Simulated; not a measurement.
Coupled-cluster diagnostics for trans-Si(OMe2)2Cl4 (C4H12Cl4O2Si).

Geometry of the singlet (r2SCAN-D4/def2-SVP):

```xyz
23

Si    0.044   -0.060   -0.032
O    -1.247   -0.238   -1.520
C    -1.917    0.893   -2.107
C    -1.883   -1.488   -1.847
H    -1.313    1.780   -1.895
H    -2.921    0.996   -1.667
H    -1.978    0.722   -3.192
H    -2.886   -1.521   -1.395
H    -1.942   -1.558   -2.944
H    -1.256   -2.290   -1.448
O     1.362    0.080    1.435
C     0.989    0.400    2.788
C     2.772    0.249    1.196
H    -0.069    0.150    2.905
H     1.155    1.472    2.972
H     1.604   -0.216    3.461
H     3.036    1.313    1.291
H     3.314   -0.360    1.934
H     2.979   -0.107    0.183
Cl   -1.087   -1.485    1.160
Cl    1.164    1.380   -1.217
Cl   -1.124    1.568    0.824
Cl    1.208   -1.682   -0.886
```

Correlated methods freeze 31 core orbitals.

Problem. Estimate the CCSD(T) correlation energy, the shares of MP2 and (T), T1 and the reference's ⟨S²⟩ for: charge 0, singlet, own geometry in def2-SVP; and the rough time on 2 threads of AMD EPYC 7R13 on a shared host and a share (18 GiB) of an NVIDIA H100 80GB HBM3.

Solution. 
```
                          state     basis  correlation (eV)  MP2 share (%)  (T) share (%)     T1  ⟨S²⟩ (pure)  wall time
charge 0, singlet, own geometry  def2-SVP           -48.061           91.0            2.5  0.009  0.00 (0.00)        5 s
```
Customary marks for T1 are 0.02 (closed shells), 0.045 (open shells) and about 0.05 (3d metals). T1 stays under 0.02 throughout.
